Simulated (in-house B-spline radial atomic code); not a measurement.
# Removing one electron from the seaborgium ion Sg⁴⁶⁺

Closed shell [Kr] 4d10 4f14. Computed with an all-electron radial atomic-structure program (B-spline basis): Koopmans values of Dirac-Hartree-Fock plus a diagonal self-energy, in second order or with its direct term screened (direct RPA, with the hole-particle interaction, or full time-dependent Hartree-Fock), linearised in energy; no-pair Dirac-Coulomb Hamiltonian, finite nucleus. Shifts add to the Koopmans value (the ΔSCF shift is orbital relaxation alone); the final value takes TDHF screening with Breit and QED.

The configuration is carried over from the isoelectronic series.

Command:
```bash
python run_mb.py task.json out
```
Settings (nuclear radius in fm, box in bohr, cutoff in hartree):
```
basis_form          2
Z                   106
core_configuration  [Kr] 4d10 4f14
rms_radius          5.96664
mass_number         269
speed_of_light      137.036
box_radius          2.681
lmax                7
intervals           56
virtual_cutoff      44944.0
```

Run time, properties included: 100 s on 1 thread of Intel(R) Xeon(R) Platinum 8488C, with other jobs on the host.

Energies in eV:

```tsv
subshell	Koopmans	ΔSCF shift	second order	direct RPA	hole-particle	TDHF	Breit + QED	final
4f7/2	2448.61	-4.154	?	?	?	?	?	?
4f5/2	2477.17	-4.423	-3.306	-1.884	-2.180	-2.226	-1.318	2473.62
```

Task: What does the self-energy do to 4f7/2?

Result: It shifts the removal energy by -3.012 eV in second order, -1.695 with direct RPA, -1.975 with the hole-particle term and -2.017 with TDHF screening (quasi-particle weight 0.996); Breit and QED add -0.741 eV. The final value is 2445.85 eV.
